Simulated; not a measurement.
**Nudged elastic band run: BF2H3O2**

Input:

```yaml
crystal:
  periodic: [false, false, false]
  atoms:
    - { symbol: B, position_ang: [-0.096691, -0.090927, 0.00353] }
    - { symbol: F, position_ang: [-0.212852, -0.87668, 1.102314] }
    - { symbol: O, position_ang: [1.1093, -0.074009, -0.657717] }
    - { symbol: H, position_ang: [1.75424, -0.649593, -0.233046] }
    - { symbol: F, position_ang: [-1.205449, 0.122053, -0.706056] }
    - { symbol: O, position_ang: [-0.017571, 1.575367, 0.918555] }
    - { symbol: H, position_ang: [0.838932, 1.943697, 0.657458] }
    - { symbol: H, position_ang: [0.029392, 1.394792, 1.868462] }
basis:
  gaussian: { orbitals: def2-SVP }
hamiltonian:
  xc: cam_b3lyp
  dispersion: d4
neb:
  order_check: false
  images: 7
  f_tol: 0.05
  max_iterations: 60
  final_atoms:
    - { symbol: B, position_ang: [0.21167711, 0.45569936, -0.24232486] }
    - { symbol: F, position_ang: [-0.47888664, -0.28447366, 2.29957762] }
    - { symbol: O, position_ang: [1.44353728, 0.01191857, -0.56148097] }
    - { symbol: H, position_ang: [1.43712879, -0.7924046, -1.09391187] }
    - { symbol: F, position_ang: [-0.88567995, -0.12717223, -0.69854718] }
    - { symbol: O, position_ang: [0.05865079, 1.55913589, 0.55116206] }
    - { symbol: H, position_ang: [0.90995395, 1.95194134, 0.78237971] }
    - { symbol: H, position_ang: [-0.49708032, 0.57005532, 1.9166455] }
  initial_path:
    images:
      - { positions_ang: [[-0.096691, -0.090927, 0.00353], [-0.212852, -0.87668, 1.102314], [1.1093, -0.074009, -0.657717], [1.75424, -0.649593, -0.233046], [-1.205449, 0.122053, -0.706056], [-0.017571, 1.575367, 0.918555], [0.838932, 1.943697, 0.657458], [0.029392, 1.394792, 1.868462]] }
      - { positions_ang: [[-0.06695321, -0.06854757, -0.00086228], [-0.18026384, -0.65530274, 1.2398956], [1.1532682, -0.05787713, -0.6535411], [1.71338344, -0.72800212, -0.36757251], [-1.17338168, 0.09105348, -0.71565607], [0.00444089, 1.58718101, 0.81873861], [0.73177341, 1.87159396, 0.86056759], [0.01703378, 1.30460111, 1.77193015]] }
      - { positions_ang: [[-0.03721541, -0.04616815, -0.00525455], [-0.14767568, -0.43392548, 1.37747721], [1.1972364, -0.04174526, -0.64936519], [1.67252688, -0.80641125, -0.50209901], [-1.14131436, 0.06005397, -0.72525614], [0.02645279, 1.59899503, 0.71892221], [0.62461482, 1.79949092, 1.06367718], [0.00467557, 1.21441023, 1.6753983]] }
      - { positions_ang: [[-0.00747762, -0.02378872, -0.00964683], [-0.11508753, -0.21254822, 1.51505881], [1.2412046, -0.02561339, -0.64518929], [1.63167032, -0.88482037, -0.63662552], [-1.10924704, 0.02905445, -0.73485621], [0.04846468, 1.61080904, 0.61910582], [0.51745624, 1.72738788, 1.26678677], [-0.00768265, 1.12421934, 1.57886645]] }
      - { positions_ang: [[0.02226018, -0.00140929, -0.0140391], [-0.08249937, 0.00882904, 1.65264041], [1.2851728, -0.00948152, -0.64101339], [1.59081376, -0.9632295, -0.77115202], [-1.07717972, -0.00194507, -0.74445627], [0.07047657, 1.62262305, 0.51928942], [0.41029765, 1.65528484, 1.46989635], [-0.02004087, 1.03402846, 1.4823346]] }
      - { positions_ang: [[0.06961441, 0.11286787, -0.07111054], [-0.18159619, -0.06449663, 1.81437472], [1.32476392, -0.0041315, -0.62113029], [1.55239252, -0.92052327, -0.85184199], [-1.02930478, -0.03325186, -0.732979], [0.06752013, 1.60675126, 0.52725758], [0.53521172, 1.72944896, 1.29801719], [-0.13930073, 0.91803517, 1.59091232]] }
      - { positions_ang: [[0.11696864, 0.22714503, -0.12818198], [-0.28069301, -0.13782231, 1.97610902], [1.36435504, 0.00121852, -0.60124718], [1.51397128, -0.87781705, -0.93253195], [-0.98142984, -0.06455865, -0.72150173], [0.06456368, 1.59087947, 0.53522574], [0.6601258, 1.80361309, 1.12613803], [-0.2585606, 0.80204189, 1.69949005]] }
      - { positions_ang: [[0.16432288, 0.3414222, -0.18525342], [-0.37978983, -0.21114798, 2.13784332], [1.40394616, 0.00656855, -0.58136408], [1.47555004, -0.83511083, -1.01322191], [-0.9335549, -0.09586544, -0.71002445], [0.06160724, 1.57500768, 0.5431939], [0.78503987, 1.87777721, 0.95425887], [-0.37782046, 0.68604861, 1.80806777]] }
      - { positions_ang: [[0.21167711, 0.45569936, -0.24232486], [-0.47888664, -0.28447366, 2.29957762], [1.44353728, 0.01191857, -0.56148097], [1.43712879, -0.7924046, -1.09391187], [-0.88567995, -0.12717223, -0.69854718], [0.05865079, 1.55913589, 0.55116206], [0.90995395, 1.95194134, 0.78237971], [-0.49708032, 0.57005532, 1.9166455]] }
```

Run as:

```bash
$ dft run input.yaml --threads 2 --pin off --max-ram 3072MiB --backend cpu --events-out ev --progress --plain --runs-dir out
```

Output, in part (warnings, iteration lines, the closing report on the highest movable image, with atoms numbered from 0):

```
NEB end point (image 0): max|allowed force component| = 2.734e-2 eV/Å (the criterion of neb.relax_end_points is 1.000e-2)
NEB end point (image 8): max|allowed force component| = 1.934e-2 eV/Å (the criterion of neb.relax_end_points is 1.000e-2)
NEB iter   1: max|band force component| = 2.918e1 eV/Å  barrier→ = 6.2280 eV  barrier← = 6.0277 eV  Δτ_max = 0.2000 Å  (240 SCF iters)
NEB iter   2: max|band force component| = 3.644e0 eV/Å  barrier→ = 3.1834 eV  barrier← = 2.9830 eV  Δτ_max = 0.1997 Å  (242 SCF iters)
NEB iter   3: max|band force component| = 2.389e0 eV/Å  barrier→ = 2.1183 eV  barrier← = 1.9180 eV  Δτ_max = 0.1947 Å  (204 SCF iters)
NEB iter   4: max|band force component| = 1.493e0 eV/Å  barrier→ = 1.3101 eV  barrier← = 1.1098 eV  Δτ_max = 0.1974 Å  (212 SCF iters)
NEB iter   5: max|band force component| = 1.517e0 eV/Å  barrier→ = 0.9773 eV  barrier← = 0.7770 eV  Δτ_max = 0.1274 Å  (206 SCF iters)
NEB iter   6: max|band force component| = 7.581e-1 eV/Å  barrier→ = 0.7828 eV  barrier← = 0.5825 eV  Δτ_max = 0.1089 Å  (209 SCF iters)
NEB iter   7: max|band force component| = 7.653e-1 eV/Å  barrier→ = 0.7435 eV  barrier← = 0.5432 eV  CI = image 5  Δτ_max = 0.1528 Å  (209 SCF iters)
NEB iter   8: max|band force component| = 7.701e-1 eV/Å  barrier→ = 0.8847 eV  barrier← = 0.6844 eV  CI = image 5  Δτ_max = 0.0769 Å  (210 SCF iters)
NEB iter   9: max|band force component| = 5.294e-1 eV/Å  barrier→ = 0.8543 eV  barrier← = 0.6540 eV  CI = image 5  Δτ_max = 0.0746 Å  (208 SCF iters)
NEB iter  10: max|band force component| = 2.350e-1 eV/Å  barrier→ = 0.8537 eV  barrier← = 0.6534 eV  CI = image 5  Δτ_max = 0.0602 Å  (211 SCF iters)
NEB iter  11: max|band force component| = 1.681e-1 eV/Å  barrier→ = 0.8525 eV  barrier← = 0.6522 eV  CI = image 5  Δτ_max = 0.0467 Å  (202 SCF iters)
NEB iter  12: max|band force component| = 1.363e-1 eV/Å  barrier→ = 0.8522 eV  barrier← = 0.6519 eV  CI = image 5  Δτ_max = 0.0611 Å  (209 SCF iters)
NEB iter  13: max|band force component| = 8.215e-2 eV/Å  barrier→ = 0.8520 eV  barrier← = 0.6517 eV  CI = image 5  Δτ_max = 0.0037 Å  (208 SCF iters)
NEB iter  14: max|band force component| = 2.629e-2 eV/Å  barrier→ = 0.8519 eV  barrier← = 0.6516 eV  CI = image 5  Δτ_max = 0.0000 Å  (345 SCF iters)
Total energy: -10246.36786283 eV, -376.5470737212 hartree
Atom 0 at     0.082097     0.254804     0.072112 Å, force     0.007180    -0.002669     0.012081 eV/Å
Atom 1 at    -0.296129    -0.367049     1.578324 Å, force     0.004361     0.003041    -0.009040 eV/Å
Atom 2 at     1.366382    -0.050253    -0.279462 Å, force    -0.006137    -0.004255    -0.002131 eV/Å
Atom 3 at     1.427323    -0.808464    -0.869850 Å, force     0.003033     0.000556    -0.000403 eV/Å
Atom 4 at    -0.952453    -0.072707    -0.709512 Å, force    -0.001995     0.001417    -0.002044 eV/Å
Atom 5 at    -0.028832     1.586833     0.742879 Å, force    -0.008248     0.007271    -0.008779 eV/Å
Atom 6 at     0.833398     2.025023     0.772156 Å, force     0.002153    -0.004048     0.002695 eV/Å
Atom 7 at    -0.232483     0.776511     1.646853 Å, force    -0.000347    -0.001312     0.007621 eV/Å
Dipole moment:     0.405962     0.231391     0.056464 e Å
```

The run converged. Beside the main top the profile has a ripple of under 15 meV (maxima at images 2, 5), which may be a very shallow well or noise. A vibrational analysis at the climbing image gives one clearly imaginary mode, 1010i cm⁻¹: a first-order saddle point. The orbitals stay closed-shell, which can raise the energy where a bond breaks towards radicals; this wasn't checked here.

Final band (atoms are numbered from 1 in the order of the input):

```json
{"image": "0", "path coordinate (Å)": "0.00", "energy (eV)": "0.00", "B1–F2 (Å)": "1.36", "O6–H8 (Å)": "0.97", "F2–H8 (Å)": "2.41"}
{"image": "1", "path coordinate (Å)": "0.42", "energy (eV)": "0.02", "B1–F2 (Å)": "1.37", "O6–H8 (Å)": "0.97", "F2–H8 (Å)": "2.30"}
{"image": "2", "path coordinate (Å)": "0.85", "energy (eV)": "0.02", "B1–F2 (Å)": "1.37", "O6–H8 (Å)": "0.97", "F2–H8 (Å)": "2.26"}
{"image": "3", "path coordinate (Å)": "1.27", "energy (eV)": "0.00", "B1–F2 (Å)": "1.37", "O6–H8 (Å)": "0.97", "F2–H8 (Å)": "2.08"}
{"image": "4", "path coordinate (Å)": "1.69", "energy (eV)": "0.28", "B1–F2 (Å)": "1.44", "O6–H8 (Å)": "1.00", "F2–H8 (Å)": "1.61"}
{"image": "5", "path coordinate (Å)": "2.12", "energy (eV)": "0.85", "B1–F2 (Å)": "1.67", "O6–H8 (Å)": "1.23", "F2–H8 (Å)": "1.15"}
{"image": "6", "path coordinate (Å)": "2.51", "energy (eV)": "0.45", "B1–F2 (Å)": "2.06", "O6–H8 (Å)": "1.56", "F2–H8 (Å)": "0.97"}
{"image": "7", "path coordinate (Å)": "2.91", "energy (eV)": "0.22", "B1–F2 (Å)": "2.49", "O6–H8 (Å)": "1.77", "F2–H8 (Å)": "0.94"}
{"image": "8", "path coordinate (Å)": "3.31", "energy (eV)": "0.20", "B1–F2 (Å)": "2.74", "O6–H8 (Å)": "1.78", "F2–H8 (Å)": "0.94"}
```

Run time: 3 min on 2 threads of Arm Neoverse V1 (shared host), peak memory 0.18 GiB.
